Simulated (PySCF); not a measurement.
Spectrum to structure. Theory: TDDFT B3LYP/def2-SVPD, vertical, gas phase, core orbitals frozen in the response in PySCF 2.14.0, density-fitted response routines. Geometries: PBE0-D3(BJ)/def2-SVP, one conformer each.

| state | ν̃ (cm⁻¹) | f | main configurations (H = HOMO, L = LUMO) |
| --- | --- | --- | --- |
| S1 | 45310 | 0.222 | H→L (93%) |
| S2 | 50550 | 0.064 | H→L+1 (68%), H-1→L (25%) |
| S3 | 53080 | 0.051 | H→L+2 (95%) |
| S4 | 58130 | 0.017 | H→L+3 (81%), H→L+4 (10%) |
| S5 | 58630 | 0.026 | H→L+4 (72%), H→L+3 (11%) |
| S6 | 59440 | 0.133 | H-1→L (54%), H→L+1 (19%), H→L+4 (13%) |

Orbital energies (eV): HOMO-3 -10.91, HOMO-2 -10.43, HOMO-1 -8.38, HOMO -7.07, LUMO -0.98, LUMO+1 -0.10, LUMO+2 0.41.

Question: Which candidate is it?
A. `C=COC(=C)C(F)(F)F`
B. `C=C(C)CC(F)=C(F)F`
C. `O=C1CC(C(F)(F)F)C1`

Answer: A. Its S1 lies at 5.62 eV; the nearest of the others has S1 at 5.91 eV. S1 is HOMO→LUMO (93%). Löwdin shares by element: HOMO carbon 57% or more, oxygen 23% (atoms not listed hold the other 20%); LUMO carbon 71% or more (atoms not listed hold the other 29%). At the same level the other candidates give, for their lowest levels:
- `C=C(C)CC(F)=C(F)F`: 5.91 eV (f 0.048); 6.29 eV (f 0.002); 6.43 eV (f 0.070); 6.75 eV (f 0.015); 6.90 eV (f 0.031); HOMO -7.01, LUMO -0.36 eV
- `O=C1CC(C(F)(F)F)C1`: 4.30 eV (f 0.000); 6.76 eV (f 0.032); 7.35 eV (f 0.000); 7.61 eV (f 0.001); 7.69 eV (f 0.001); HOMO -7.52, LUMO -1.44 eV

The values belong to the conformer `[CH2:1]=[CH:2][O:3][C:4](=[CH2:5])[C:6]([F:7])([F:8])[F:9]`: C1–C2–O3–C4 -151°, C2–O3–C4–C5 20°, O3–C4–C6–F7 62°.

Time and hardware: 3 timed runs behind this (TDDFT B3LYP/def2-SVPD; inputs of 14 to 16 atoms) needed 50 s to 2.1 min of wall time each, on one thread of Arm Neoverse V2 or Intel Xeon at 2.7 GHz (where recorded). Some hosts were shared with other jobs.
